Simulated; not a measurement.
Results of a calculation; reference values are marked as such.
All-electron atom: Eu2+ in [Xe] 4f7.

Code: a radial shooting solver on a logarithmic mesh with Libxc functionals. Model: Dirac Kohn-Sham, PBE, spin-unpolarised, spherical densities, finite nucleus; open shells are shared between the two j in proportion to 2j + 1; Fermi nuclear charge, rms radius 5.1115 fm.

Energy parts (hartree):
| part | energy |
|---|---|
| total | -10850.7549 |
| kinetic | 11796.7237 |
| electron-nucleus | -26595.9693 |
| Hartree | 4191.3924 |
| exchange-correlation | -242.9017 |

Orbitals (lengths in bohr, moments of r in powers of bohr; r(max) is where P^2 peaks):
| orbital | occ. | eigenvalue (hartree) | r(max) | <r^4> | <1/r> | <r^2> | small-component weight |
|---|---|---|---|---|---|---|---|
| 1s1/2 | 2 | -1775.979 | 0.01420 | 1.226e-06 | 70.22 | 0.0006793 | 5.50e-02 |
| 2s1/2 | 2 | -291.9156 | 0.08072 | 0.0001954 | 16.72 | 0.01062 | 1.21e-02 |
| 2p1/2 | 2 | -276.9838 | 0.06107 | 0.0001212 | 16.70 | 0.007724 | 1.22e-02 |
| 2p3/2 | 4 | -253.1693 | 0.06680 | 0.0001578 | 14.82 | 0.008963 | 1.13e-02 |
| 3s1/2 | 2 | -64.61871 | 0.2291 | 0.007644 | 6.087 | 0.07107 | 3.82e-03 |
| 3p1/2 | 2 | -58.16614 | 0.2162 | 0.006975 | 6.002 | 0.06632 | 3.76e-03 |
| 3p3/2 | 4 | -53.31140 | 0.2283 | 0.008496 | 5.528 | 0.07345 | 3.52e-03 |
| 3d3/2 | 4 | -42.14055 | 0.1818 | 0.006202 | 5.404 | 0.05885 | 3.40e-03 |
| 3d5/2 | 6 | -41.08420 | 0.1852 | 0.006593 | 5.285 | 0.06085 | 3.33e-03 |
| 4s1/2 | 2 | -13.22231 | 0.5278 | 0.1907 | 2.538 | 0.3619 | 1.20e-03 |
| 4p1/2 | 2 | -10.72928 | 0.5328 | 0.2185 | 2.432 | 0.3819 | 1.13e-03 |
| 4p3/2 | 4 | -9.65862 | 0.5588 | 0.2660 | 2.271 | 0.4213 | 1.05e-03 |
| 4d3/2 | 4 | -5.55426 | 0.5686 | 0.3897 | 2.051 | 0.4881 | 8.82e-04 |
| 4d5/2 | 6 | -5.36222 | 0.5770 | 0.4156 | 2.011 | 0.5040 | 8.59e-04 |
| 4f5/2 | 3 | -0.60570 | 0.5900 | 4.597 | 1.426 | 1.214 | 4.73e-04 |
| 4f7/2 | 4 | -0.58290 | 0.5952 | 5.050 | 1.406 | 1.263 | 4.63e-04 |
| 5s1/2 | 2 | -2.13667 | 1.235 | 6.819 | 0.9637 | 2.143 | 2.50e-04 |
| 5p1/2 | 2 | -1.46801 | 1.351 | 11.59 | 0.8466 | 2.736 | 1.96e-04 |
| 5p3/2 | 4 | -1.32721 | 1.429 | 14.69 | 0.7906 | 3.077 | 1.75e-04 |
| 5d3/2 | 0 | -0.50672 | 1.975 | 92.28 | 0.5135 | 7.281 | 7.45e-05 |
| 5d5/2 | 0 | -0.49599 | 2.016 | 99.20 | 0.5027 | 7.560 | 7.16e-05 |
| 6s1/2 | 0 | -0.51293 | 3.188 | 273.9 | 0.3605 | 13.79 | 4.27e-05 |
| 6p1/2 | 0 | -0.37694 | 3.751 | 544.5 | 0.3045 | 19.34 | 3.19e-05 |
| 6p3/2 | 0 | -0.35790 | 3.928 | 644.8 | 0.2916 | 21.08 | 3.00e-05 |

The highest occupied level is 4f7/2 at -15.862 eV. The density falls to 0.001 e/bohr^3 at r = 3.50 bohr. Summed over all electrons, <r^2> = 40.15 bohr^2, which gives a Langevin (diamagnetic) susceptibility term of -31.8 x 10^-6 cm^3/mol.

Cost: the run behind this took 0.19 s of wall time on one thread (processor not recorded).
